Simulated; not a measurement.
`[CH3][SnH][OH]` radical. Charge 0, multiplicity 2. Sn: def2 effective core potential.

Cartesian coordinates in Å:
```
C 0.589 1.063 -0.086
Sn -1.128 -0.251 0.023
O -0.440 -2.091 -0.244
H 0.304 2.070 0.219
H 0.983 1.089 -1.101
H 1.348 0.671 0.595
H -1.740 -0.361 1.637
H 0.083 -2.190 -1.042
```

(1) List the harmonic frequencies (cm⁻¹, unscaled) at PBE0-D4/def2-TZVP. (Estimate.)

(2) Is this a minimum?

(3) Give the ideal-gas thermochemistry at 298.15 K and 1 bar (rigid rotor, harmonic oscillator; point group C1, symmetry number 1).

(4) Rotational constants (cm⁻¹)?

Results:

(1) Computed: 78, 143, 224, 449, 496, 526, 598, 720, 761, 823, 1185, 1438, 1448, 1829, 3060, 3161, 3172, 3892.

(2) Yes, all 18 modes are real.

(3) Zero-point energy 143.6 kJ/mol; H(298) − E = 161.7 kJ/mol; entropy 331.2 J/(mol·K), of which translation 171.5, rotation 104.1, vibration 49.9, electronic 5.8; G(298) − E = 62.9 kJ/mol. Modes under 100 cm⁻¹ are hindered rotations or soft bends, so the harmonic entropy is rough.

(4) 0.3481, 0.1752, 0.1238.

Wall times of runs on this molecule (8 atoms): PBE0-D4/def2-TZVP relaxation, 17 s; PBE0-D4/def2-TZVP vibrational analysis, 60 s. They ran on 4 threads of Arm Neoverse V2. The hosts were shared with other jobs. The program was a development build.
